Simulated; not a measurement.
Ligand exchange: C2H2F3I + GaH2(NH2) → C2H4F3N + GaH2I

Gas-phase species: C2H2F3I (1,1,1-trifluoro-2-iodoethane) `FC(F)(F)CI`, singlet; GaH2(NH2), singlet; C2H4F3N (2,2,2-trifluoroethylamine) `NCC(F)(F)F`, singlet; GaH2I `[GaH2][I]`, singlet. The partners trade I for NH2: C–I and Ga–NH2 bonds give way to C–NH2 and Ga–I.

Shapes, held fixed at every level: PBE0-D4/def2-TZVP. Flexible molecules stand in one conformer, not always the lowest. Programs: an electronic-structure code. The zero-point and thermal change to 298 K, harmonic and unscaled (PBE0-D4/def2-TZVP), is +6.4 kJ/mol.

| level | kind | ΔH(298 K) (kJ/mol) | less CCSD(T)/def2-TZVPP |
| --- | --- | --- | --- |
| HF/def2-SVP | Hartree–Fock | -112.6 | -52.9 |
| HF/def2-TZVPP | Hartree–Fock | -95.4 | -35.7 |
| SPW92/def2-TZVPP | LDA | -63.3 | -3.6 |
| PBE-D4/def2-TZVPP | GGA | -62.9 | -3.2 |
| r2SCAN-D4/def2-TZVPP | meta-GGA | -65.9 | -6.2 |
| B3LYP-D4/def2-TZVPP | global hybrid | -64.7 | -5.0 |
| CCSD/def2-TZVPP | coupled cluster or CI | -64.4 | -4.7 |
| CCSD(T)/def2-TZVPP | coupled cluster or CI | -59.7 | 0.0 |

The highest level, CCSD(T)/def2-TZVPP, gives ΔH(298 K) = -59.7 kJ/mol; the levels span -112.6 to -59.7. The column of differences is taken from that level and isn't an error. No measured value is set beside it here. For atoms past krypton def2 sets carry core potentials with scalar relativity. Relativity is left out for Ga. Outer-core shells of Ga, I are correlated, in sets that cover them unevenly. CCSD(T)/def2-TZVPP lies outside the range of the other correlated levels here, so it shouldn't be taken on trust.

Timing: 28 timed runs behind this (inputs of 4 to 10 atoms) needed 0.25 s to 4.8 min of wall time each (median 2.4 s), on 2 to 4 threads of various AMD EPYC, Arm Neoverse and Intel Xeon processors (where recorded). Among them: PBE-D4/def2-TZVPP single point (4 runs), 0.4 to 2.2 s each; CCSD(T)/def2-TZVPP single point (4 runs), 2.7 s to 4.8 min each. The times give a sense of scale, and aren't a controlled comparison. Some hosts were shared with other jobs. The program was a development build.
